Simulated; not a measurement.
MgEt2 (C4H10Mg). Charge 0, multiplicity 1. Geometry PBE-D4/def2-SVP, basis def2-TZVP.

```
atom    x (Å)    y (Å)    z (Å)
  C1  -0.6779   1.0923   1.6965
  C2  -2.1916   1.0425   1.9766
  C3   0.6783  -1.1015  -1.6939
  C4   2.1906  -1.0349  -1.9788
 Mg5  -0.0015  -0.0066   0.0019
  H6  -0.3522   2.1513   1.5727
  H7  -0.1173   0.7300   2.5896
  H8  -2.4890   1.6350   2.8724
  H9  -2.7912   1.4403   1.1290
 H10  -2.5540   0.0067   2.1560
 H11   0.1109  -0.7454  -2.5851
 H12   0.3648  -2.1640  -1.5688
 H13   2.4915  -1.6232  -2.8762
 H14   2.5412   0.0049  -2.1582
 H15   2.7972  -1.4272  -1.1335
```

| run | HOMO (eV) | LUMO (eV) |
| --- | --- | --- |
| A | -5.72 | -0.81 |
| B | -4.79 | -1.22 |
| C | -5.40 | -0.62 |
| D | -4.97 | -0.82 |
| E | -5.91 | -0.57 |
| F | -8.07 | 0.47 |

B3LYP takes the VWN-RPA correlation. Another isomer (singlet) lies 0.28 eV lower at PBE0-D4/def2-TZVP; other spin states weren't run for this one.

Q: The runs used B3LYP, PBE, PBE0, r2SCAN, r2SCANh, ωB97M-V. Estimate which is which.

A: A B3LYP (20 % exact exchange); B PBE (0 % exact exchange); C r2SCANh (10 % exact exchange); D r2SCAN (0 % exact exchange); E PBE0 (25 % exact exchange); F ωB97M-V (range-separated). Exact exchange lowers occupied and raises empty levels; among semilocal functionals meta-GGAs tend to open the gap a little, and such runs are hard to tell apart. The gap grows from 3.57 eV (PBE) to 8.53 eV (ωB97M-V).

Run times: 6 timed runs behind this (inputs of 15 atoms) took 3.6 to 14 s of wall time each (median 5.4 s), on 4 threads of Arm Neoverse N1. Among them: PBE-D4/def2-TZVP single point, 3.6 s; PBE0-D4/def2-TZVP single point, 4.8 s; wB97M-V/def2-TZVP single point, 14 s. This isn't a like-for-like benchmark. The hosts were shared with other jobs. The program was a development build.
